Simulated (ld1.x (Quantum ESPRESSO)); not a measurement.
**Building the ultrasoft potential for technetium (Tc) (PBE, scalar-relativistic).**

```json
{
  "Element": "Tc",
  "Generator": "ld1.x (Quantum ESPRESSO) 7.5",
  "Type": "ultrasoft",
  "Functional": "PBE",
  "Relativity": "scalar-relativistic",
  "Frozen core": "[Ar] 3d10 4s2",
  "Valence charge": "13",
  "Reference configuration": "4p6 4d5 5s2 5p0",
  "Partial waves": "5s (bound): rcut 2.25, rcutus 3.10 bohr; 5s channel at 1.05 Ry: rcut 2.25, rcutus 3.10 bohr; 4p (bound): rcut 1.55, rcutus 2.10 bohr; 5p (bound, empty): rcut 1.55, rcutus 2.10 bohr; 4d (bound): rcut 2.10, rcutus 2.35 bohr; 4d channel at 4.45 Ry: rcut 2.10, rcutus 2.35 bohr",
  "Local potential": "all-electron potential smoothed inside 1.60 bohr (lloc = -1)",
  "Core correction": "a·sin(br)/r model core inside 1.85 bohr",
  "Augmentation charge": "PSQ, inside the norm-conserving radii"
}
```

All-electron outer shells of the reference configuration (PBE, scalar-relativistic, ld1.x):

```tsv
shell	level (eV)	outermost node (bohr)	outermost maximum (bohr)
3d	-249.88	–	0.31
4s	-73.38	0.50	0.95
4p	-45.34	0.51	1.03
4d	-6.66	0.50	1.27
5s	-5.04	1.28	2.72
5p	-1.40	1.45	3.67
```

(1) Is a potential produced?

Answers

(1) No. ld1.x (Quantum ESPRESSO) 7.5 stopped with "chargeps: negative rho": the spherical valence density built from the smooth waves and the augmentation charge turned negative at some radius.

Time and hardware: the run behind this lasted 0.2 s of wall time on one thread (processor not recorded).
